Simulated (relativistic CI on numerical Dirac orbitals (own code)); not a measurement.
Slater and spin-orbit integrals, Hs56+

These numbers are calculated, not measured: Dirac-Coulomb-Breit CI, KLI orbitals optimised for each configuration, model QED (radiative potential, 1s self-energy scaled to tabulated hydrogen-like ionisation energies), unscaled Slater integrals (own radial code, finite nucleus).

Slater integrals F^k, G^k are unscaled and averaged over j, outside the closed core [Ar] 3d10 4p6 4d10; ζ comes from projecting the Hamiltonian with its Breit term on Σ l·s of the shell.

- 4s²4f⁶: F^2(4f,4f) = 442440, F^4(4f,4f) = 290500, F^6(4f,4f) = 213150, ζ(4f) = 80507 cm⁻¹; <r>(4f) = 0.241, <r^2>(4f) = 0.06589 (bohr units).
- 4s²4f⁵5s: F^2(4f,4f) = 444760, F^4(4f,4f) = 292110, F^6(4f,4f) = 214360, ζ(4f) = 81498, G^3(4f,5s) = 60735 cm⁻¹; <r>(4f) = 0.24, <r^2>(4f) = 0.06529, <r>(5s) = 0.42, <r^2>(5s) = 0.1975 (bohr units).
- 4s²4f⁵5p: F^2(4f,4f) = 444990, F^4(4f,4f) = 292280, F^6(4f,4f) = 214490, ζ(4f) = 81614, F^2(4f,5p) = 182390, G^2(4f,5p) = 51414, G^4(4f,5p) = 50136, ζ(5p) = 1.4067e+06 cm⁻¹; <r>(4f) = 0.2399, <r^2>(4f) = 0.06523, <r>(5p) = 0.4519, <r^2>(5p) = 0.2299 (bohr units).

Averages of the first 5 configurations, taken without configuration mixing, which lowers the lowest level and can move excited configurations by several eV; other configurations of the list can lie among them:

```
Configuration  Parity  States  Average energy above the lowest level (eV)
       4s²4f⁶    even    3003                                       136.5
     4s²4f⁵5s     odd    4004                                       719.3
     4s²4f⁵5p    even   12012                                       999.9
        4s4f⁷     odd    6864                                      1927.4
     4s²4f⁵6s     odd    4004                                      1735.3
```

Run time: the run behind this needed 1.8 s (wall time) on one thread (processor not recorded).
